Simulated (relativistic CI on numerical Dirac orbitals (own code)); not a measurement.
**Ra⁵³⁺: q coefficients and field-shift factors**

Computed by Dirac-Coulomb-Breit CI, orbitals from a KLI potential per configuration, derivatives by finite differences, unscaled Slater integrals, QED left out (own radial code, finite nucleus).

CI space (outside the closed core [Ar] 3d10): 4s2.4p5, 4s.4p6, 4s2.4p4.4d, 4s2.4p4.4f, 4s.4p5.4d, 4s.4p5.4f. Double excitations out of closed p, d and f shells are left out; levels of such configurations are missing from the list, as are those of other unlisted configurations, and high levels can miss mixing partners.

With x = (α/α₀)² − 1 an excitation energy changes as ω = ω₀ + qx; K = 2q/ω₀ is the relative enhancement. Terms are leading LS components, so labels can repeat. The field-shift factor is F = δν/δ⟨r²⟩ for the transition from the lowest level.

Lowest level 4s2.4p5 2P°_3/2.

```
            Level  ω₀ (cm⁻¹)   q (cm⁻¹)      K  F (GHz/fm²)
4s2.4p4.4d 4D_3/2    1627043      99540  0.122         45.6
4s2.4p4.4d 4D_5/2    1658839     111700  0.135         45.1
4s2.4p4.4d 4P_1/2    1664487     113600  0.136         12.1
4s2.4p4.4d 2F_7/2    1677145      99470  0.119         43.2
4s2.4p4.4d 2D_3/2    1770713     109000  0.123         46.1
  4s2.4p5 2P°_1/2    1918076  2.569e+06   2.68         -942
4s2.4p4.4d 2F_7/2    2030128     509800  0.502         65.4
4s2.4p4.4d 4F_9/2    2038874     507900  0.498         64.5
4s2.4p4.4d 2P_1/2    2085359     551300  0.529        -92.8
4s2.4p4.4d 2D_5/2    2183302     513600  0.471         70.7
4s2.4p4.4d 2P_3/2    2245784     531700  0.474         62.2
4s2.4p4.4d 2D_5/2    2281925     538500  0.472         53.7
    4s.4p6 2S_1/2    3142054  2.796e+06   1.78        -7930
4s2.4p4.4d 4D_1/2    3492173  2.674e+06   1.53         -932
4s2.4p4.4d 4F_3/2    3546051  2.676e+06   1.51         -888
4s2.4p4.4d 4F_5/2    3583332  2.666e+06   1.49         -888
4s2.4p4.4d 2G_7/2    3593778  2.666e+06   1.48         -890
4s2.4p4.4d 2D_5/2    3780839   2.65e+06    1.4         -870
4s2.4p4.4d 2P_3/2    3787234  2.667e+06   1.41         -871
4s2.4p4.4d 2S_1/2    3804953  2.686e+06   1.41        -1720
4s2.4p4.4d 4D_7/2    3918209  3.081e+06   1.57         -865
4s2.4p4.4d 2P_3/2    3966965   3.08e+06   1.55         -861
4s2.4p4.4d 2G_9/2    3984511   3.08e+06   1.55         -869
```

At this charge energies of transitions that change n are usually good to better than 1 %, and those within a shell (Δn = 0) to a few per cent.
